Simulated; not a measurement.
The numbers below are computed, except where a source is named.
All-electron atom: N4+ in [He] 2s1 (the NIST ground configuration).

Level of theory: scalar-relativistic Kohn-Sham, r2SCAN, spin-polarised, spherical densities, finite nucleus; open shells are filled with parallel spins first; meta-GGA in the generalised Kohn-Sham scheme; Fermi nuclear charge, rms radius 2.5582 fm (a radial shooting solver on a logarithmic mesh with Libxc functionals).

Energy parts (Ry):
total: -96.80908
kinetic: 96.82223
electron-nucleus: -206.39641
Hartree: 22.21206
exchange-correlation: -9.44697

Orbitals (lengths in bohr, moments of r in powers of bohr):
\begin{tabular}{lrrr}
orbital & occ. & eigenvalue (Ry) & <r^4> \\ \hline
1s up & 1 & -35.63282 & 0.01275 \\
1s down & 1 & -35.54739 & 0.01261 \\
2s up & 1 & -6.61943 & 2.747 \\
\end{tabular}

The highest occupied level is 2s up at -90.062 eV. The electron density at the nucleus is 210.8 e/bohr^3 (large components only). The spin density at the nucleus is 8.955 e/bohr^3 (1s 0.473, 2s 8.481). Spin moment in Bohr magnetons: 1. For comparison, the ionisation energy in NIST's Atomic Spectra Database is 97.890 eV (measured). In exact Kohn-Sham theory the highest level is minus the ionisation energy, but local and semilocal functionals leave it too shallow, through self-interaction and a potential that decays too fast; potentials with the right tail come closer. Summed over all electrons, <r^2> = 1.424 bohr^2, which gives a Langevin (diamagnetic) susceptibility term of -1.13 x 10^-6 cm^3/mol. The density falls to 0.001 e/bohr^3 at r = 2.14 bohr.

The run behind this took 0.07 s (wall time) on one thread (processor not recorded).
